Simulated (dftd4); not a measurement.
C₅H₉O₃, charge -1, singlet, at a GFN2-xTB geometry (a state made from the parent by changing its charge).

Here is a job for dftd4.
```
$ dftd4 mol.xyz --func blyp --charge -1 --json dftd4.json --noedisp --property

# file mol.xyz
17

C      2.76428167     0.02032316     0.86952861
C      1.61935046    -0.12416121    -0.12695538
O      1.74840559    -0.69107871    -1.19529565
O      0.53081980     0.45026855     0.33963106
C     -0.73141036     0.25234398    -0.30773061
C     -1.46598556     1.57603375    -0.39246745
C     -1.62289177    -0.78122846     0.52706274
O     -2.82637619    -0.90020259     0.05958777
H      3.71423001    -0.00073276     0.34211685
H      2.65562580     0.94510300     1.42887293
H      2.72735988    -0.81634912     1.56509304
H     -0.56533635    -0.16719652    -1.30447630
H     -1.41389722     2.08334797     0.56928856
H     -1.06289584     2.22800338    -1.16842192
H     -2.50371578     1.32524240    -0.60645914
H     -0.99847619    -1.73438772     0.52675964
H     -1.55575428    -0.39479586     1.59921369
```

What dispersion energy does D4 for blyp in dftd4 give?

-19.52 kcal/mol

Give the partial charges in atom order at the level D4 for blyp.

C1 -0.24, C2 0.22, O3 -0.52, O4 -0.39, C5 0.03, C6 -0.25, C7 0.02, O8 -0.54, H9 0.06, H10 0.06, H11 0.06, H12 0.11, H13 0.07, H14 0.06, H15 0.09, H16 0.08, H17 0.07
